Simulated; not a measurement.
All-electron atom: Th in [Rn] 6d3 7s1 (not the ground configuration). All-electron calculation, scalar-relativistic Kohn-Sham, PBE, spin-polarised, spherical densities, point nucleus; open shells are filled with parallel spins first (spin-orbit coupling, left out, can overturn this in heavy ions). Program: a radial shooting solver on a logarithmic mesh with Libxc functionals.

Normalised radial functions P(r) = r R(r), r in bohr:

r	6p down	6d up
0.0007707	0.0013	0.0000
0.001061	0.0022	0.0000
0.001462	0.0036	0.0000
0.002013	0.0060	0.0000
0.002772	0.0099	0.0001
0.003787	0.0162	0.0002
0.005215	0.0263	0.0005
0.007182	0.0419	0.0011
0.00989	0.0647	0.0024
0.01362	0.0950	0.0054
0.01876	0.1294	0.0116
0.02583	0.1562	0.0237
0.03557	0.1520	0.0447
0.04899	0.0875	0.0757
0.06746	-0.0456	0.1091
0.09216	-0.1853	0.1213
0.1269	-0.2032	0.0771
0.1748	0.0022	-0.0371
0.2407	0.2722	-0.1545
0.3315	0.2352	-0.1437
0.4565	-0.1830	0.0429
0.6286	-0.4682	0.2464
0.8657	-0.1341	0.2267
1.192	0.5390	-0.0616
1.642	0.8718	-0.4125
2.261	0.6676	-0.5988
3.089	0.3077	-0.5668
4.254	0.0828	-0.3970
5.858	0.0114	-0.2037
8.067	0.0007	-0.0758
11.11	0.0000	-0.0181

6p down: eigenvalue -21.512 eV, 4 radial nodes at r = 0.0613, 0.174, 0.404, 0.925 bohr, <r> = 1.87 bohr, 90 % of the charge inside 2.70 bohr. 6d up: eigenvalue -3.015 eV, 3 radial nodes at r = 0.160, 0.430, 1.13 bohr, <r> = 3.22 bohr, 90 % of the charge inside 4.99 bohr.

Timing: the run behind this took 0.35 s on one thread (processor not recorded).
